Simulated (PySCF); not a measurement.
Order these species by their calculated properties.

Species are written as SMILES; each is one conformer at its optimised geometry, gas phase, non-relativistic unless stated. Electronic properties by PySCF.

The conformers computed, where there is a choice (atom-mapped SMILES and torsion angles):
- `[CH:1]#[C:2][C@H:3]([CH3:4])[CH:5]=[O:6]`: C2–C3–C5–O6 -114°
- `[CH:1]#[C:2][Si@:3]1([CH3:4])[CH2:5][C@@H:6]([C:7](=[O:8])[OH:9])[CH2:10]1`: C5–C6–C7–O8 74°, H–O9–C7–C6 178°
- `[CH3:1][O:2][c:3]1[cH:4][cH:5][c:6]([O:7][SiH3:8])[cH:9][cH:10]1`: C1–O2–C3–C4 180°, C5–C6–O7–Si8 0°
- `[CH3:1][CH2:2][C@@:3]1([F:4])[CH2:5][O:6][S@@:7](=[O:8])[O:9]1`: C1–C2–C3–F4 -62°
- `[CH3:1][CH:2]([CH3:3])[CH2:4][P:5]=[C:6]=[CH:7][SiH3:8]`: C1–C2–C4–P5 -175°, C2–C4–P5–C6 60°
- `[PH2:1][CH2:2][CH2:3]/[P:4]=[P:5]/[c:6]1[cH:7][cH:8][cH:9][s:10]1`: P1–C2–C3–P4 -178°, C2–C3–P4–P5 -84°, P4–P5–C6–C7 -12°, H–P1–C2–C3 -46°, H–P1–C2–C3 46°
- `[CH3:1][C:2]#[C:3][SiH2:4][O:5][SiH2:6][CH:7]1[CH2:8][CH2:9]1`: C3–Si4–O5–Si6 11°, Si4–O5–Si6–C7 24°, O5–Si6–C7–C8 115°

The conformers of `[SiH3]/C=P/C1CCCC1` aren't listed.

(1) Rank by smallest rotational constant, highest first (GFN2-xTB).
A. `C#C[C@H](C)C=O`
B. `O=C([C@H]1C[Si@](C#C)(C1)C)O`
C. `Cc1ccoc1`
D. `Cc1ccc([S-])cc1C`
E. `COc1ccc(O[SiH3])cc1`

(2) Rank by dipole moment, highest first (PBE0/pcSseg-1 at GFN2-xTB geometries).
A. `C#C[Si@]1(C)C[C@@H](C(=O)O)C1`
B. `CC(C)CP=C=C[SiH3]`
C. `COc1ccc(O[SiH3])cc1`
D. `C[C@@H]1O[S@](=O)O[C@@]1(C)F`
E. `PCC/P=P/c1cccs1`
F. `CC#C[SiH2]O[SiH2]C1CC1`
G. `C#C[C@H](C)C=O`
H. `CC[C@@]1(F)CO[S@@](=O)O1`

(3) Give the two extremes of that set in atomic units.

(4) Rank by HOMO–LUMO gap, highest first (PBE0/pcSseg-1 at GFN2-xTB geometries).
A. `PCC/P=P/c1cccs1`
B. `Cc1ccoc1`
C. `[SiH3]/C=P/C1CCCC1`
D. `C[C@@H]1O[S@](=O)O[C@@]1(C)F`
E. `C(=PCC(C)C)=C[SiH3]`
F. `C([C@@H](C)C#C)=O`
G. `C[Si@]1(C#C)C[C@@H](C1)C(=O)O`

(5) By how much do the two ends of that ranking differ?

(6) Rank by HOMO energy, highest first (PBE0/pcSseg-1 at GFN2-xTB geometries).
A. `PCC/P=P/c1cccs1`
B. `C#C[Si@]1(C)C[C@@H](C(=O)O)C1`
C. `CC[C@@]1(F)CO[S@@](=O)O1`
D. `C[C@@H]1O[S@](=O)O[C@@]1(C)F`
E. `CC(C)CP=C=C[SiH3]`
F. `COc1ccc(O[SiH3])cc1`
G. `C#C[C@H](C)C=O`

(7) Give the two extremes of that set in hartree.

Answers

(1) C (2.520 GHz), A (1.972 GHz), D (0.698 GHz), B (0.549 GHz), E (0.454 GHz).

(2) H (3.63 D), D (3.32 D), G (2.67 D), F (2.50 D), E (1.79 D), B (1.56 D), A (1.35 D), C (0.82 D).

(3) `COc1ccc(O[SiH3])cc1`: 0.32 au; `CC[C@@]1(F)CO[S@@](=O)O1`: 1.43 au.

(4) D (7.53 eV), G (7.40 eV), B (6.98 eV), F (6.51 eV), E (5.56 eV), C (5.44 eV), A (3.61 eV).

(5) By 3.92 eV, between `C[C@@H]1O[S@](=O)O[C@@]1(C)F` and `PCC/P=P/c1cccs1`.

(6) F (-6.03 eV), A (-6.45 eV), E (-6.82 eV), G (-7.49 eV), B (-7.76 eV), C (-8.15 eV), D (-8.26 eV).

(7) `C[C@@H]1O[S@](=O)O[C@@]1(C)F`: -0.303 Eh; `COc1ccc(O[SiH3])cc1`: -0.221 Eh.

Cost: 11 timed runs behind this (PBE0/pcSseg-1 NMR shielding; inputs of 12 to 21 atoms) took 12 s to 2.8 min of wall time each (median 53 s), on one thread of various Arm Neoverse and Intel Xeon processors (where recorded). Some hosts were shared with other jobs.
